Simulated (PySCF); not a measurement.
**BAt and its ions**

RHF-MP2; B aug-cc-pVDZ, At aug-cc-pVDZ-PP with ECP60; scalar-relativistic core potentials (PySCF 2.14). Neutral (RHF): singlet (closed shell), Re = 2.239 Å, ωe = 542 cm⁻¹, De = 3.23 eV.

BAt⁻ (UHF): doublet (π ↑), Re = 2.538 Å, ωe = 279 cm⁻¹. The energies at the minima are -286.13785 hartree for BAt and -286.15735 for BAt⁻.

(1) Work out the adiabatic electron affinity, without and with harmonic zero-point energies (1 hartree = 27.2114 eV, 1 eV = 8065.5 cm⁻¹), and the change of the bond length.

Correlated steps freeze 5 core orbitals. Correlated levels converge slowly with the basis: in double zeta they bind strong bonds too weakly, by up to about 1 eV, and carry superposition errors of some tenths. These are scalar-relativistic numbers at best; spin–orbit coupling would shift them, the dissociation energy most. Where the molecule has an RHF reference, its open-shell atoms are computed with UHF. States were picked by a PBE0 search and need not be the measured ground states.

Neutral and ion stand on different kinds of reference determinant, which adds to the error of the difference.

## Answers

(1) At MP2: 0.01950 hartree = 0.531 eV between the minima; the zero-point term (542.0 − 279.0)/2 cm⁻¹ = +0.016 eV makes it 0.547 eV. Re changes by +29.9 pm against the neutral. The electron enters a π orbital, and the ion is left as a loose complex of an ion and an atom.
